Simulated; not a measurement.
Results of a calculation; reference values are marked as such.
Hs IV, configuration [Rn] 5f13 6d4 7s2 (not the ground configuration). Level of theory: Dirac Kohn-Sham, PBE, spin-unpolarised, spherical densities, finite nucleus; open shells fill j = l - 1/2 first; Fermi nuclear charge, rms radius 5.97 fm (estimated from 0.836 A^(1/3) + 0.57 fm) (a radial shooting solver on a logarithmic mesh with Libxc functionals).

Radial electron density D(r) = 4 pi r^2 rho(r):

r (bohr)  D(r) (e/bohr)
0.001001          58.53
0.001165          68.47
0.001356          79.55
0.001579          91.74
0.001838          104.9
0.002157          119.5
0.002511          133.8
0.002923          147.9
0.003403          161.1
0.003961          172.6
0.004611          181.6
0.005412          187.5
0.0063            189.1
0.007334          186.6
0.008538          180.6
0.00994           172.6
0.01157           164.8
0.01347           160.1
0.01581           161.3
0.0184            169.8
0.02142           184.2
0.02494           200.8
0.02904           213.6
0.0338            217.0
0.03967           208.1
0.04618           192.7
0.05376           180.6
0.06259           181.4
0.07286           196.4
0.08482           214.3
0.09954           217.5
0.1159            197.5
0.1349            167.2
0.157             149.4
0.1828            154.7
0.2128            167.8
0.2498            162.0
0.2908            130.4
0.3385            92.53
0.3941            70.31
0.4588            66.14
0.5341            66.40
0.6218            60.32
0.7296            47.85
0.8494            35.89
0.9889            26.48
1.151             19.24
1.34              13.47
1.56              9.067
1.831             5.818
2.131             3.707
2.481             2.193
2.889             1.127
3.363            0.4760
3.915            0.1571
4.594           0.03522
5.348          0.005857
6.226         0.0006412

D(r) has 5 maxima, at r = 0.00620, 0.0327, 0.0941, 0.223, 0.509 bohr, and minima at 0.0142, 0.0578, 0.162, 0.448 bohr, inside which lie 2.20, 10.66, 30.23, 63.73 electrons.

The calculation behind this needed 0.21 s on one thread (processor not recorded).
